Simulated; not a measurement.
Values are calculated unless marked as measured or tabulated.
All-electron atom: the mercury ion Hg2+ in [Kr] 4d10 4f14 5s1 5p6 5d10 6d1 (not the ground configuration). Code: a radial shooting solver on a logarithmic mesh with Libxc functionals. Model: scalar-relativistic Kohn-Sham, r2SCAN, spin-polarised, spherical densities, finite nucleus; open shells are filled with parallel spins first (spin-orbit coupling, left out, can overturn this in heavy ions); meta-GGA in the generalised Kohn-Sham scheme; Fermi nuclear charge, rms radius 5.4648 fm.

Unscreened Slater integrals over Kohn-Sham orbitals (cm^-1). They are taken over the spin-up orbitals. Empty in this configuration: 6s.

| integral | value |
|---|---|
| F0(6d,6d) | 44260 |
| F2(6d,6d) | 24493 |
| F4(6d,6d) | 16604 |
| F0(6d,5d) | 56134 |
| F2(6d,5d) | 10563 |
| F4(6d,5d) | 4285.7 |
| G0(6d,5d) | 2269.4 |
| G2(6d,5d) | 2816.7 |
| G4(6d,5d) | 2290.3 |
| F0(6d,5p) | 57148 |
| F2(6d,5p) | 8011.9 |
| G1(6d,5p) | 4029.7 |
| G3(6d,5p) | 2803.9 |
| F0(6d,4f) | 58742 |
| F2(6d,4f) | 3589.3 |
| F4(6d,4f) | 1379.8 |
| G1(6d,4f) | 876.57 |
| G3(6d,4f) | 890.13 |
| G5(6d,4f) | 732.30 |
| F0(6d,6s) | 53566 |
| G2(6d,6s) | 9126.3 |
| F0(5d,5d) | 146250 |
| F2(5d,5d) | 76486 |
| F4(5d,5d) | 51001 |
| F0(5d,5p) | 164240 |
| F2(5d,5p) | 82684 |
| G1(5d,5p) | 100430 |
| G3(5d,5p) | 62454 |
| F0(5d,4f) | 188410 |
| F2(5d,4f) | 45526 |
| F4(5d,4f) | 21398 |
| G1(5d,4f) | 14332 |
| G3(5d,4f) | 13892 |
| G5(5d,4f) | 11232 |
| F0(5d,6s) | 103070 |
| G2(5d,6s) | 22490 |
| F0(5p,5p) | 192310 |
| F2(5p,5p) | 103880 |
| F0(5p,4f) | 236920 |
| F2(5p,4f) | 73620 |
| G2(5p,4f) | 26978 |
| G4(5p,4f) | 23148 |
| F0(5p,6s) | 107790 |
| G1(5p,6s) | 8545.1 |
| F0(4f,4f) | 416410 |
| F2(4f,4f) | 208110 |
| F4(4f,4f) | 132820 |
| F6(4f,4f) | 96233 |
| F0(4f,6s) | 115040 |
| G3(4f,6s) | 3519.7 |
| F0(6s,6s) | 87354 |

Derived for the open shells (J is the average intra-shell exchange parameter used in DFT+U). 6d: Racah B = F2/49 - 5 F4/441 = 311.6 cm^-1, C = 35 F4/441 = 1318 cm^-1, C/B = 4.23, F4/F2 = 0.678, J = (F2 + F4)/14 = 2935 cm^-1.

The calculation behind this took 0.29 s on one thread (processor not recorded).
